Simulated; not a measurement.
Input:

Input:
```yaml
crystal:
  periodic: [false, false, false]
  atoms:
    - {symbol: In, position_ang: [-0.09747901, -0.23825886, -0.32622160]}
    - {symbol: F, position_ang: [-1.69854725, -0.63290548, 0.74879106]}
    - {symbol: F, position_ang: [0.63952364, 1.73916664, 0.09023499]}
    - {symbol: F, position_ang: [1.58974269, 0.19092599, 0.93706931]}
basis:
  gaussian:
    orbitals: def2-TZVP
hamiltonian:
  xc: b3lyp
  dispersion: d3bj
magnetization: {spin_polarized: true, initial_magnetization: 2}
phonons: {temperatures: {t_min: 298.15, t_max: 298.15, t_step: 100}}
```

Predict the final energy.

-489.81929 Eh (B3LYP-D3(BJ)/def2-TZVP). This is triplet InF₃ at a distorted Cs minimum, an excited state; the molecule's ground state is a closed-shell singlet. The basis has 143 functions.
